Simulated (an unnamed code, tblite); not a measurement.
Removing and adding an electron: Cr(tmeda)(hfac)2 (C₁₆H₁₈CrF₁₂N₂O₄). The state is a quintet with charge 0. Geometry: r2SCAN-D4/def2-SVP. The unnamed code, gas phase; energy differences of separate SCF runs; the oxidised species was run as a quartet alone; the reduced species was run as a sextet alone.

```xyz
53

Cr   -0.052    0.204   -0.026
N     0.445    0.954    1.950
C    -0.429    0.379    2.988
C     1.848    0.647    2.287
C     0.240    2.414    1.808
C    -1.032    2.709    1.029
N    -0.970    2.121   -0.330
C    -0.164    2.953   -1.246
C    -2.321    1.970   -0.907
H    -0.162    0.787    3.981
H    -0.294   -0.712    3.003
H    -1.485    0.580    2.775
H     2.110    1.077    3.272
H     2.510    1.041    1.507
H     1.971   -0.445    2.320
H     1.115    2.813    1.273
H     0.206    2.904    2.801
H    -1.205    3.801    0.973
H    -1.903    2.268    1.539
H    -0.666    3.925   -1.409
H    -0.066    2.424   -2.203
H     0.846    3.109   -0.849
H    -2.791    2.961   -1.042
H    -2.228    1.468   -1.879
H    -2.937    1.343   -0.252
O     0.734   -1.535    0.367
C     0.074   -2.635    0.404
C     0.960   -3.855    0.205
F     1.860   -3.942    1.202
F     1.640   -3.757   -0.943
F     0.261   -4.998    0.184
C    -1.300   -2.781    0.629
C    -2.124   -1.663    0.779
C    -3.557   -1.814    1.254
F    -4.404   -1.160    0.445
F    -3.689   -1.269    2.484
F    -3.950   -3.089    1.328
O    -1.794   -0.436    0.596
H    -1.725   -3.779    0.716
O     1.651    0.915   -0.618
C     2.343    0.360   -1.573
C     3.784    0.801   -1.573
F     4.367    0.555   -0.381
F     3.875    2.134   -1.771
F     4.515    0.199   -2.518
C     1.857   -0.551   -2.507
C     0.495   -0.881   -2.551
C    -0.007   -2.013   -3.416
F    -0.530   -2.993   -2.647
F     0.960   -2.558   -4.168
F    -0.986   -1.604   -4.241
O    -0.444   -0.315   -1.851
H     2.548   -1.031   -3.198
```

The xTB rows come from tblite. Single mean-field runs in def2-SVP are fitted with def2-universal-jkfit. The order of the spin states hangs on the level: the triplet lies 0.35 eV below the quintet at PBE0-D4/def2-SVP, but 0.07 eV above it at HF/def2-SVP. The triplet is doubtful at PBE0-D4/def2-SVP (⟨S²⟩ 2.67, where a pure state has 2.00). The triplet is doubtful at HF/def2-SVP (⟨S²⟩ 3.18, where a pure state has 2.00).

| level | −HOMO (eV) | vertical IE (eV) | −LUMO (eV) | vertical EA (eV) | HOMO–LUMO gap (eV) | IE − EA (eV) | remarks |
| --- | --- | --- | --- | --- | --- | --- | --- |
| GFN1-xTB | – | 11.65 | – | 7.17 | – | 4.48 | – |
| GFN2-xTB | – | 10.85 | – | 6.05 | – | 4.80 | – |
| HF/def2-SVP | 7.09 | 5.28 | -0.17 | – | 7.26 | – | spin-contaminated (⟨S²⟩ 6.21) (quintet) |
| PBE-D4/def2-SVP | 3.29 | 5.43 | 3.11 | 1.04 | 0.18 | 4.39 | HOMO above zero (-1 sextet) |
| BLYP-D4/def2-SVP | 3.10 | 5.28 | 2.92 | 0.90 | 0.18 | 4.38 | HOMO above zero (-1 sextet), lower spin may lie lower (-1 sextet), lower spin may lie lower (quintet) |
| r2SCAN-D4/def2-SVP | 3.59 | 5.62 | 3.41 | 1.35 | 0.18 | 4.27 | HOMO above zero (-1 sextet) |
| r2SCANh-D4/def2-SVP | 3.89 | 5.65 | 3.32 | 1.55 | 0.57 | 4.11 | HOMO above zero (-1 sextet) |
| PBE0-D4/def2-SVP | 4.12 | 5.56 | 2.95 | 1.57 | 1.17 | 3.99 | – |

Run but left out: HF/def2-SVP (charge -1 sextet: ⟨S²⟩ 9.15, where a pure state has 8.75).   A HOMO above zero means that the electron is unbound at that level or that self-interaction error raises the level; the energy of removing that electron tells which. HOMO and LUMO are the levels of the spin that leaves or enters (xTB has no such levels and no spin-polarisation term). Other spin states of the ions may lie lower, which would lower the ionisation energy or raise the affinity. Raw xTB energy differences between charge states are shifted by several eV; the methods need an empirical correction for them. Sets without diffuse functions give affinities that are too small.

Run times (inputs of 53 atoms), wall time on AMD EPYC 7R13 plus one NVIDIA H100 GPU. For example: PBE-D4/def2-SVP single point in the unnamed code (3 runs), 7 to 12 s each on one NVIDIA H100 GPU, with 2 threads; BLYP-D4/def2-SVP single point in the unnamed code (3 runs), 7 to 11 s each on one NVIDIA H100 GPU, with 2 threads; r2SCAN-D4/def2-SVP single point in the unnamed code (3 runs), 9 to 11 s each on one NVIDIA H100 GPU, with 2 threads; PBE0-D4/def2-SVP single point in the unnamed code (3 runs), 10 to 15 s each on one NVIDIA H100 GPU, with 2 threads; r2SCANh-D4/def2-SVP single point in the unnamed code (3 runs), 11 to 19 s each on one NVIDIA H100 GPU, with 2 threads. The hosts and some GPUs were shared with other jobs. The unnamed code was a development build.
